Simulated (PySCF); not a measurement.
C₂H₅N, charge +1, doublet, at a GFN2-xTB geometry (a state made from the parent by changing its charge; the spin is typed, not shown lowest), with bond 6-1 at 1.8 times its length. Base run: CASSCF(3,3)/cc-pVDZ (PySCF).

Here is a job for PySCF.
```python
from pyscf import gto, scf, mcscf
import numpy

mol = gto.Mole()
mol.atom = '''
    C     1.200169   -0.261691    0.052709
    N    -0.072601    0.196709    0.076552
    C    -1.276887    0.169284   -0.103938
    H     1.826767    0.421133   -0.535204
    H     1.590322   -0.320013    1.076536
    H     1.358256   -2.072536   -0.760524
    H    -1.828029   -0.670797   -0.550905
    H    -1.908543    1.014873    0.180167
'''
mol.basis = 'cc-pvdz'
mol.charge = 1
mol.spin = 1
mol.verbose = 4
mol.build()

mf = scf.ROHF(mol)
mf.kernel()
mc = mcscf.CASSCF(mf, 3, 3)
mc.fix_spin_(ss=0.75)
mc.kernel()
occ = numpy.linalg.eigvalsh(mc.fcisolver.make_rdm1(mc.ci, mc.ncas, mc.nelecas))[::-1]
ss = mc.fcisolver.spin_square(mc.ci, mc.ncas, mc.nelecas)[0]
print('natural occupations', occ.round(4), ' <S^2>', round(ss, 4))
```

Variants of this job, named by their change:

| change | ΔE vs base (mEh) | natural occupations | <S^2> of the state | core-seconds (rough) |
|---|---|---|---|---|
| base | 0.000 | 1.86 1.00 0.13 | 0.75 | 5 |
| orbitals = fixed (CASCI) | [?] | 1.94 1.00 0.05 | 0.75 | 1 |
| correction = SC-NEVPT2 | -396.0 | 1.86 1.00 0.13 | 0.75 | 5 |
| conv_tol = 1e-5 | 0.000 | 1.86 1.00 0.13 | 0.75 | 5 |
| state_average = 2 states | 3.371 | - | - | 4 |
| active space = 9 electrons, 8 orbitals | [?] | [?] | 0.75 | 40 |
| fix_spin_ = off | 0.000 | 1.86 1.00 0.13 | 0.75 | 5 |
| active space = 7 electrons, 9 orbitals | -66.687 | 1.98 1.94 1.87 1.00 0.12 0.06 0.02 0.01 0.00 | 0.75 | 10 |
| active space = 9 electrons, 9 orbitals | [?] | [?] | 0.75 | 40 |
| active space = 7 electrons, 8 orbitals | -59.458 | 1.98 1.94 1.87 1.00 0.12 0.06 0.02 0.01 | 0.75 | 10 |
| orbitals = fixed (CASCI); correction = SC-NEVPT2 | -400.3 | 1.94 1.00 0.05 | 0.75 | 2 |

**Question.** Complete the blanks.

**Answer.** 
- orbitals = fixed (CASCI), ΔE vs base (mEh): 27.886
- active space = 9 electrons, 8 orbitals, ΔE vs base (mEh): -55.230
- active space = 9 electrons, 8 orbitals, natural occupations: 2.00 1.98 1.93 1.86 1.00 0.14 0.07 0.02
- active space = 9 electrons, 9 orbitals, ΔE vs base (mEh): -71.139
- active space = 9 electrons, 9 orbitals, natural occupations: 1.98 1.98 1.93 1.87 1.00 0.13 0.07 0.02 0.02

Active orbitals are taken around the Fermi level unless the row says otherwise; CASSCF can end in different local minima, and two programs can end on different orbitals. State-averaged rows give the lowest state.

Open shells are given as the SCF converged; they aren't shown to be the lowest states, and a large step between rows can be another state.
